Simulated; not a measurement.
Coupled-cluster diagnostics for B9.

Geometry of the doublet (PBE-D4/def2-SVP):

Cartesian coordinates in Å:
```
B 1.7236 1.8239 -1.3000
B 2.0679 1.7214 0.2430
B 0.7343 0.7428 -0.4136
B 1.3137 0.7824 1.2303
B 0.0881 -0.2023 0.9416
B -2.3918 -2.1124 0.2278
B -0.5653 -0.2868 -0.7000
B -1.7966 -1.2545 -0.9328
B -1.1738 -1.2146 0.7037
```

Correlated methods freeze 9 core orbitals. In CCSD on the charge 0 doublet the largest single amplitude is 0.20, so its Hartree–Fock determinant may place the open shell otherwise than the density functionals do. Another isomer (doublet) lies 1.28 eV lower at PBE0-D4/def2-TZVP; other spin states weren't run for this one.

Task: Estimate the CCSD(T) correlation energy, the shares of MP2 and (T), T1 and the reference's ⟨S²⟩ for: charge 0, doublet, own geometry in def2-SVP; and the rough time on 4 threads of Arm Neoverse V2 on a shared host.

Result: 
```json
{"state": "charge 0, doublet, own geometry", "basis": "def2-SVP", "correlation (eV)": "-21.067", "MP2 share (%)": "87.4", "(T) share (%)": "7.4", "T1": "0.049", "⟨S²⟩ (pure)": "1.79 (0.75)", "wall time": "45 s", "remarks": "large T1 (0.049), spin-contaminated (⟨S²⟩ 1.79)"}
```
Customary marks for T1 are 0.02 (closed shells), 0.045 (open shells) and about 0.05 (3d metals). T1 exceeds 0.02 in 1 of 1 rows and 0.045 in 1; the higher it lies, the less the single-reference result can be trusted.
